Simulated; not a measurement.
Values are calculated unless marked as measured or tabulated.
Nb4+, configuration [Ar] 3d10 4s2 4p5.75 4d1 4f0.25 (fractional occupations, a model configuration). Level of theory: non-relativistic Kohn-Sham, SCAN, spin-unpolarised, spherical densities, point nucleus; meta-GGA in the generalised Kohn-Sham scheme; relativity is left out, which matters for an element this heavy (a radial shooting solver on a logarithmic mesh with Libxc functionals).

Normalised radial functions P(r) = r R(r), r in bohr:

r	3s	3p	3d
0.003362	0.2017	0.0082	0.0001
0.003883	0.2278	0.0108	0.0001
0.004485	0.2564	0.0143	0.0001
0.005179	0.2873	0.0188	0.0002
0.005981	0.3204	0.0246	0.0003
0.006908	0.3552	0.0322	0.0005
0.007978	0.3910	0.0420	0.0007
0.009213	0.4269	0.0546	0.0010
0.01064	0.4614	0.0708	0.0016
0.01229	0.4928	0.0912	0.0024
0.01419	0.5186	0.1170	0.0036
0.01639	0.5359	0.1491	0.0053
0.01893	0.5411	0.1888	0.0080
0.02186	0.5301	0.2369	0.0118
0.02525	0.4983	0.2945	0.0174
0.02916	0.4415	0.3621	0.0255
0.03367	0.3556	0.4394	0.0370
0.03889	0.2381	0.5250	0.0533
0.04491	0.0882	0.6165	0.0762
0.05186	-0.0902	0.7084	0.1076
0.0599	-0.2893	0.7932	0.1502
0.06917	-0.4950	0.8605	0.2068
0.07989	-0.6876	0.8972	0.2805
0.09226	-0.8403	0.8883	0.3738
0.1066	-0.9233	0.8185	0.4883
0.124	-0.9041	0.6642	0.6325
0.1433	-0.7621	0.4348	0.7884
0.1654	-0.4925	0.1275	0.9573
0.1911	-0.1076	-0.2426	1.1304
0.2207	0.3507	-0.6400	1.2908
0.2548	0.8252	-1.0232	1.4232
0.2943	1.2474	-1.3449	1.5102
0.3399	1.5478	-1.5590	1.5372
0.3925	1.6794	-1.6348	1.4946
0.4533	1.6324	-1.5680	1.3824
0.5236	1.4331	-1.3796	1.2111
0.6046	1.1374	-1.1119	1.0002
0.6983	0.8153	-0.8190	0.7748
0.8064	0.5235	-0.5468	0.5584
0.9314	0.3005	-0.3302	0.3735
1.076	0.1511	-0.1770	0.2282
1.242	0.0668	-0.0845	0.1276
1.435	0.0252	-0.0348	0.0637
1.657	0.0080	-0.0123	0.0282
1.913	0.0020	-0.0035	0.0106
2.21	0.0004	-0.0008	0.0034
2.552	0.0001	-0.0001	0.0009
2.947	0.0000	0.0000	0.0002
3.404	0.0000	0.0000	0.0000
3.931	0.0000	0.0000	0.0000
4.54	0.0000	0.0000	0.0000
5.243	0.0000	0.0000	0.0000
6.055	0.0000	0.0000	0.0000
6.993	0.0000	0.0000	0.0000
8.076	0.0000	0.0000	0.0000
9.327	0.0000	0.0000	0.0000
10.77	0.0000	0.0000	0.0000

3s: eigenvalue -478.02 eV, 2 radial nodes at r = 0.0483, 0.198 bohr, <r> = 0.453 bohr, 90 % of the charge inside 0.669 bohr. 3p: eigenvalue -397.56 eV, 1 radial node at r = 0.174 bohr, <r> = 0.450 bohr, 90 % of the charge inside 0.679 bohr. 3d: eigenvalue -251.79 eV, 0 radial nodes, <r> = 0.431 bohr, 90 % of the charge inside 0.690 bohr.

Empty levels of this run are not shown, since the potential may be unsettled where no density lies.

Run time: the calculation behind this needed 0.1 s (wall time) on one thread (processor not recorded).
